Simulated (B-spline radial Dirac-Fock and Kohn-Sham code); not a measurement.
**Ionisation of each subshell: Bk²⁸⁺**

System: berkelium as Bk²⁸⁺ in the configuration [Xe] 4f14 5d1; nuclear rms radius 5.8153 fm (A = 247).

Level of theory: Dirac-Fock ΔSCF + Breit + QED; a radial finite-basis atomic code. Correlation and solid-state effects are left out. Energies are counted from the vacuum level.

All terms are in eV, carry their sign (relaxation lowers the binding energy) and add up to the binding energy; ⟨r⟩ is the mean radius of the orbital in the initial state.

| subshell | −ε (Koopmans) | relaxation | Gaunt | retardation | self-energy | vacuum polarisation | binding energy | ⟨r⟩ (bohr) |
| --- | --- | --- | --- | --- | --- | --- | --- | --- |
| K (1s) | 133331.1 | -95.16 | -641.64 | 62.59 | -424.89 | 115.01 | 132347.0 | 0.013 |
| L1 (2s) | 26241.3 | -51.41 | -80.60 | 6.43 | -72.13 | 19.00 | 26062.6 | 0.052 |
| L2 (2p1/2) | 25353.2 | -57.58 | -134.72 | 12.21 | -8.31 | 2.71 | 25167.6 | 0.042 |
| L3 (2p3/2) | 20350.9 | -50.46 | -82.93 | 20.31 | -6.72 | -0.55 | 20230.6 | 0.053 |
| M1 (3s) | 7388.9 | -24.26 | -16.68 | 1.40 | -16.99 | 4.50 | 7336.9 | 0.136 |
| M2 (3p1/2) | 6984.8 | -25.93 | -27.51 | 2.04 | -2.41 | 0.71 | 6931.7 | 0.127 |
| M3 (3p3/2) | 5802.7 | -22.21 | -16.52 | 4.25 | -1.83 | -0.17 | 5766.2 | 0.146 |
| M4 (3d3/2) | 5175.3 | -25.91 | -12.45 | 1.28 | 1.03 | -0.20 | 5139.0 | 0.126 |
| M5 (3d5/2) | 4944.5 | -24.71 | -8.89 | 1.39 | 0.45 | -0.18 | 4912.6 | 0.132 |
| N1 (4s) | 2527.2 | -6.80 | -4.29 | 0.39 | -4.66 | 1.24 | 2513.1 | 0.292 |
| N2 (4p1/2) | 2340.2 | -7.02 | -6.99 | 0.52 | -0.57 | 0.19 | 2326.3 | 0.289 |
| N3 (4p3/2) | 2016.3 | -5.44 | -3.92 | 1.11 | -0.43 | -0.06 | 2007.6 | 0.325 |
| N4 (4d3/2) | 1719.8 | -5.88 | -2.49 | 0.24 | 0.32 | -0.06 | 1712.0 | 0.319 |
| N5 (4d5/2) | 1660.6 | -5.43 | -1.60 | 0.28 | 0.17 | -0.06 | 1653.9 | 0.330 |
| N6 (4f5/2) | 1273.6 | -6.37 | -0.41 | -0.04 | 0.29 | -0.05 | 1267.0 | 0.312 |
| N7 (4f7/2) | 1257.4 | -6.12 | 0.00 | -0.03 | 0.23 | -0.05 | 1251.5 | 0.316 |
| O1 (5s) | 1102.9 | -0.86 | -1.33 | 0.13 | -1.39 | 0.37 | 1099.8 | 0.574 |
| O2 (5p1/2) | 1017.0 | -0.89 | -2.02 | 0.15 | -0.16 | 0.05 | 1014.1 | 0.586 |
| O3 (5p3/2) | 920.9 | -0.65 | -1.16 | 0.34 | -0.11 | -0.02 | 919.3 | 0.642 |
| O4,5 (5d) | 791.6 | -0.54 | -0.53 | 0.09 | 0.08 | -0.02 | 790.7 | 0.687 |

For the deepest level, K (1s), the Breit terms make up -0.438 % of the binding energy, QED -0.234 % and orbital relaxation -0.072 %.

Going to the tabulated ground configuration of the next ion removes an electron from O4,5 (5d), computed at 790.7 eV. NIST lists 800 ± 4 eV as the ionisation energy of this species (theoretical), +9.28 eV from the computed value. Where a p, d or f shell is open in either ion the computed value averages over both j values and all terms, while the table refers to the lowest levels; that difference holds spin-orbit splitting (largest in heavy or highly charged ions), term energies where several electrons share open shells, and correlation, and it can reach 10 % or more.
